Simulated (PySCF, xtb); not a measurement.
thiolane (C4H8S), SMILES C1SCCC1. The values are those of a single conformer.

Harmonic wavenumbers (cm⁻¹) from GFN2-xTB run with xtb 6.7.1 at its own minimum, in rising order: 108, 274, 449, 514, 700, 706, 829, 879, 908, 951, 1017, 1023, 1053, 1094, 1131, 1187, 1203, 1245, 1248, 1306, 1327, 1457, 1462, 1476, 1488, 2969, 2971, 2980, 2992, 2993, 2998, 3015, 3016.

What does PySCF 2.14.0 with PBE-D3(BJ)/def2-SVP give at its own minimum? (The exact figures need the calculation; the answer reports its results.)

114, 290, 467, 503, 661, 672, 806, 855, 874, 884, 954, 996, 1024, 1026, 1115, 1162, 1190, 1226, 1245, 1280, 1308, 1400, 1402, 1414, 1430, 2978, 2978, 2985, 2985, 3031, 3039, 3054, 3055. Paired by order, the mean absolute difference is 30 cm⁻¹ and the zero-point energies are 70.0 and 69.2 kcal/mol.
